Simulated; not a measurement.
A series at In: from `[InH3]`, ligands are replaced one by one, each step taking up CH₃OH and setting free H₂; n counts the steps. PBE0-D4/def2-TZVP geometries. Each molecule was computed in one conformer, which needn't be the lowest.

```json
{"n": "0", "molecule": "`[InH3]`", "HOMO energy, ωB97M-V/def2-TZVPP (eV)": "-10.37"}
{"n": "1", "molecule": "`C[O][InH2]`", "HOMO energy, ωB97M-V/def2-TZVPP (eV)": "-9.68"}
{"n": "2", "molecule": "`C[O][InH][O]C`", "HOMO energy, ωB97M-V/def2-TZVPP (eV)": "-9.68"}
{"n": "3", "molecule": "`C[O][In]([O]C)[O]C`", "HOMO energy, ωB97M-V/def2-TZVPP (eV)": "?"}
```

**Question.** By hand: fit a straight line y = ȳ + b (n − n̄) to the 3 given rows and predict n = 3.

**Answer.** n̄ = 1.000, ȳ = -9.910; Σ(n − n̄)(y − ȳ) = 0.690, Σ(n − n̄)² = 2.000, so b = 0.345 eV a step. Prediction: -9.910 + (0.345) × (2.000) = -9.22 eV.

**Question.** By hand: compare with the computed value, -10.06 eV, and give the steps along the whole series.

**Answer.** The line misses by -0.84 eV (computed minus predicted). Steps: 0.69, 0.00, -0.38 eV.

The steps change sign along the series, so a line is a poor guide. The highest orbital can change its character along such a series. The miss is 121.7 % of the series' range.

Wall-clock times of runs on species here: PBE0-D4/def2-TZVP vibrational analysis (4 runs), 30 s to 3.9 min each. They ran on 2 to 4 threads of various AMD EPYC and Arm Neoverse processors (where recorded), plus one NVIDIA H100 GPU for one of the runs. Some shared hosts and GPUs; development build.
